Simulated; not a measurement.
Values are calculated unless marked as measured or tabulated.
Species: Ag2+. Configuration: [Ar] 3d10 4s1 4p6 4d9 5s1 (not the ground configuration). Code: a radial shooting solver on a logarithmic mesh with Libxc functionals. Model: scalar-relativistic Kohn-Sham, MS2 meta-GGA, spin-polarised, spherical densities, finite nucleus; open shells are filled with parallel spins first (spin-orbit coupling, left out, can overturn this in heavy ions); meta-GGA in the generalised Kohn-Sham scheme; Fermi nuclear charge, rms radius 4.5454 fm.

Unscreened Slater integrals over Kohn-Sham orbitals (eV). They are taken over the spin-up orbitals.

| integral | value |
|---|---|
| F0(5s,5s) | 10.062 |
| F0(5s,4d) | 12.175 |
| G2(5s,4d) | 1.8864 |
| F0(5s,4p) | 12.549 |
| G1(5s,4p) | 0.82484 |
| F0(5s,4s) | 12.653 |
| G0(5s,4s) | 0.54521 |
| F0(4d,4d) | 19.855 |
| F2(4d,4d) | 9.9484 |
| F4(4d,4d) | 6.5294 |
| F0(4d,4p) | 21.995 |
| F2(4d,4p) | 10.967 |
| G1(4d,4p) | 13.831 |
| G3(4d,4p) | 8.4930 |
| F0(4d,4s) | 22.663 |
| G2(4d,4s) | 10.274 |
| F0(4p,4p) | 24.960 |
| F2(4p,4p) | 13.156 |
| F0(4p,4s) | 25.946 |
| G1(4p,4s) | 17.684 |
| F0(4s,4s) | 27.075 |

Derived for the open shells (J is the average intra-shell exchange parameter used in DFT+U). 4d: Racah B = F2/49 - 5 F4/441 = 0.1290 eV, C = 35 F4/441 = 0.5182 eV, C/B = 4.02, F4/F2 = 0.656, J = (F2 + F4)/14 = 1.177 eV.

Time and hardware: the calculation behind this took 0.16 s of wall time on one thread of AMD EPYC 7R43. The host was shared with other jobs, which can slow a run.
